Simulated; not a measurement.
`C[CH](C)[Zn][Cl]` + dimethylamine → `C[N](C)[Zn][Cl]` + propane at 600 K and 1 bar (ligand exchange at a Zn–C bond).

Isolated molecules relaxed with PBE0-D4/def2-TZVP; ΔE leaves out vibrations. CBS: MP2 limit from def2 TZ/QZ plus the TZ coupled-cluster correction, frozen cores. Scalar relativity is left out up to krypton. One conformer a species, not always the lowest.

| species | CCSD(T)/CBS energy (Eh) | H − E (kJ/mol) | S (J/(mol·K)) |
| --- | --- | --- | --- |
| `C[CH](C)[Zn][Cl]` | -2356.58747 | 311.4 | 459.9 |
| `CNC` | -135.00321 | 284.6 | 333.5 |
| `C[N](C)[Zn][Cl]` | -2372.62212 | 278.4 | 456.8 |
| `CCC` | -118.98051 | 315.9 | 335.6 |

H − E and S are ideal-gas, rigid-rotor, harmonic terms from PBE0-D4/def2-TZVP, for one conformer and one mirror image of each species. 1 Eh = 2625.50 kJ/mol, R = 8.31446 J/(mol·K).

Q: By hand: ΔE, ΔH, ΔS and ΔG.

A: ΔE = (-2372.62212) + (-118.98051) − (-2356.58747) − (-135.00321) = -0.01195 Eh = -31.4 kJ/mol. Δ(H − E) = 278.4 + 315.9 − 311.4 − 284.6 = -1.7, so ΔH = -33.1 kJ/mol. ΔS = 456.8 + 335.6 − 459.9 − 333.5 = -1.0 J/(mol·K). ΔG = -33.1 − 600 × (-1.0)/1000 = -32.5 kJ/mol.

Q: By hand: the equilibrium constant, and the temperature at which ΔG would vanish if ΔH and ΔS stayed fixed.

A: log₁₀ K = −ΔG/(RT ln 10) = 2.8. ΔG = 0 at ΔH/ΔS = 33100 K, far beyond where these terms or the molecules hold.

The number of gas molecules stays the same, so ΔS is small and ΔH decides. A doubt of 5 kJ/mol in ΔE shifts log₁₀ K by 0.4 here. Other conformers and mirror images would add mixing entropy, several J/(mol·K) or more a flexible species. Modes under 60 cm⁻¹, often nearly free rotors, make the harmonic entropy too high. These are equilibria of isolated gas molecules and say nothing of rates. Largest T1 diagnostic: 0.014 (customary marks: 0.02 for closed shells, 0.045 for open ones).

Wall-clock times of runs on species here (10 to 12 atoms): PBE0-D4/def2-TZVP relaxation (4 runs), 12 to 30 s each; PBE0-D4/def2-TZVP vibrational analysis (4 runs), 67 s to 3.1 min each. They ran on 2 to 8 threads of Arm Neoverse V2 or Intel Xeon Platinum 8488C (where recorded). Some hosts were shared with other jobs. The program was a development build.
